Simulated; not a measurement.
Consider the cleavage of the B–Si bond: `B[SiH2]CS` + `N[SiH](F)F` → `BN[SiH](F)F` + `[SiH3]CS`.

Computed with an electronic-structure code on PBE0-D4/def2-TZVP structures; ΔE is electronic, products minus reactants. CCSD(T)/CBS adds triple-zeta CCSD(T) − MP2 to the extrapolated MP2 energy (def2 sets, frozen cores). This one scheme is used for every species. One conformer a species, not always the lowest.

`B[SiH2]CS`:

Z-matrix (Å, degrees):
```
Si
C 1 1.888
B 1 2.008 2 113.4
H 1 1.492 2 109.1 3 121.6
H 1 1.492 2 109.1 3 -121.5
S 2 1.806 1 110.5 3 179.8
H 2 1.093 1 108.5 3 58.5
H 2 1.093 1 108.4 3 -58.9
H 3 1.197 1 123.4 2 -0.1
H 3 1.196 1 119.4 2 180.0
H 6 1.344 2 98.2 1 179.9
```

`N[SiH](F)F`:

Cartesian coordinates in Å:
```
N 0.789 -0.443 0.535
Si -0.491 0.180 -0.363
F -1.838 -0.140 0.412
F -0.486 1.762 -0.520
H 1.687 -0.619 0.117
H 0.845 -0.352 1.536
H -0.505 -0.388 -1.718
```

`BN[SiH](F)F`:

Z-matrix (Å, degrees):
```
Si
N 1 1.714
F 1 1.585 2 109.8
F 1 1.585 2 110.1 3 -115.5
H 1 1.465 2 110.9 3 122.3
B 2 1.405 1 124.6 3 -124.5
H 2 1.012 1 118.0 3 55.7
H 6 1.195 2 119.7 1 -179.8
H 6 1.197 2 118.7 1 0.2
```

`[SiH3]CS`:

Z-matrix (Å, degrees):
```
Si
C 1 1.878
H 1 1.489 2 110.7
H 1 1.484 2 109.8 3 121.0
H 1 1.488 2 108.8 3 -119.4
S 2 1.813 1 111.4 3 177.0
H 2 1.092 1 112.3 3 52.0
H 2 1.093 1 109.3 3 -67.0
H 6 1.343 2 97.3 1 -50.2
```

```csv
species,CCSD(T)/CBS(def2) energy (Eh)
`B[SiH2]CS`,-753.86807
`N[SiH](F)F`,-545.34917
`BN[SiH](F)F`,-570.77155
`[SiH3]CS`,-728.50660
```

Work out ΔE.

ΔE = (-570.77155) + (-728.50660) − (-753.86807) − (-545.34917) = -0.06091 Eh = -159.9 kJ/mol.

Largest T1 diagnostic among the species: 0.012.

At CCSD(T), def2-SVP lies −21.3 kJ/mol from the extrapolated value and def2-TZVPP −2.3 kJ/mol. Leaving LDA and LC-ωPBE aside and taking each functional with its dispersion term where it has one, the values, not all of them listed here, spread over 10.6 kJ/mol, from CAM-B3LYP-D4 to revPBE-D4. LDA lies −10.3 kJ/mol from PBE without D4.

Wall-clock times of runs on species here (7 to 11 atoms): revPBE-D4/def2-TZVPP single point (4 runs), 1.6 to 3.9 s each; PBE0-D4/def2-TZVPP single point (4 runs), 2.7 to 6 s each; CAM-B3LYP-D4/def2-TZVPP single point (4 runs), 3.2 to 6.5 s each; CCSD(T)/def2-SVP single point (4 runs), 1.8 to 5.5 s each; PBE0-D4/def2-TZVP relaxation (4 runs), 23 to 63 s each; PBE0-D4/def2-TZVP vibrational analysis (4 runs), 71 s to 3.8 min each. They ran on 2 threads of various AMD EPYC, Arm Neoverse and Intel Xeon processors. The hosts were shared, so the times are rough. The program was a development build.
